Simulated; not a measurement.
The numbers below are computed, except where a source is named.
I4+, 49 electrons, occupied as [Kr] 4d9 5s2 5p1 6p1 (not the ground configuration).

Code: a radial shooting solver on a logarithmic mesh with Libxc functionals. Model: scalar-relativistic Kohn-Sham, AM05, spin-polarised, spherical densities, finite nucleus; open shells are filled with parallel spins first (spin-orbit coupling, left out, can overturn this in heavy ions); Fermi nuclear charge, rms radius 4.75 fm.

Energy parts (eV):
| part | energy |
|---|---|
| total | -193311.457 |
| kinetic | 202869.327 |
| electron-nucleus | -465000.870 |
| Hartree | 73535.291 |
| exchange-correlation | -4715.205 |

Orbitals (lengths in bohr, moments of r in powers of bohr; <r^-3> diverges for s and p1/2):
orbital	occ.	eigenvalue (eV)	<r^4>	<r>	<r^-3>
1s up	1	-33011.07	2.649e-06	0.02724	-
1s down	1	-33010.98	2.649e-06	0.02724	-
2s up	1	-5154.761	0.0004513	0.1173	-
2s down	1	-5154.366	0.0004513	0.1173	-
2p up	3	-4634.934	0.0003260	0.1025	5765
2p down	3	-4634.588	0.0003260	0.1025	5765
3s up	1	-1089.333	0.01939	0.3144	-
3s down	1	-1089.041	0.01938	0.3143	-
3p up	3	-920.8943	0.02034	0.3123	1103
3p down	3	-920.5733	0.02032	0.3123	1103
3d up	5	-668.3411	0.01772	0.2886	152.1
3d down	5	-667.9350	0.01770	0.2885	152.1
4s up	1	-240.2901	0.5464	0.7355	-
4s down	1	-239.1083	0.5458	0.7354	-
4p up	3	-186.9828	0.7391	0.7842	221.1
4p down	3	-185.7962	0.7374	0.7840	221.1
4d up	5	-108.7625	1.420	0.8935	23.71
4d down	4	-107.5326	1.409	0.8923	23.75
5s up	1	-65.5914	15.13	1.710	-
5s down	1	-63.9196	15.27	1.712	-
5p up	1	-51.6122	24.74	1.922	37.75
5p down	0	-49.9762	25.19	1.930	37.48
6p up	1	-23.8713	366.4	3.862	10.72

The highest occupied level is 6p up at -23.871 eV. The configuration is held as typed, so some empty levels lie below it. The electron density at the nucleus is 2.563e+05 e/bohr^3 (large components only). The density falls to 0.001 e/bohr^3 at r = 4.67 bohr. The spin density at the nucleus is -1.5002 e/bohr^3 (1s -0.4234, 2s -0.7313, 3s -0.1249, 4s 0.0590, 5s -0.2797).

The calculation behind this needed 0.22 s of wall time on one thread (processor not recorded).
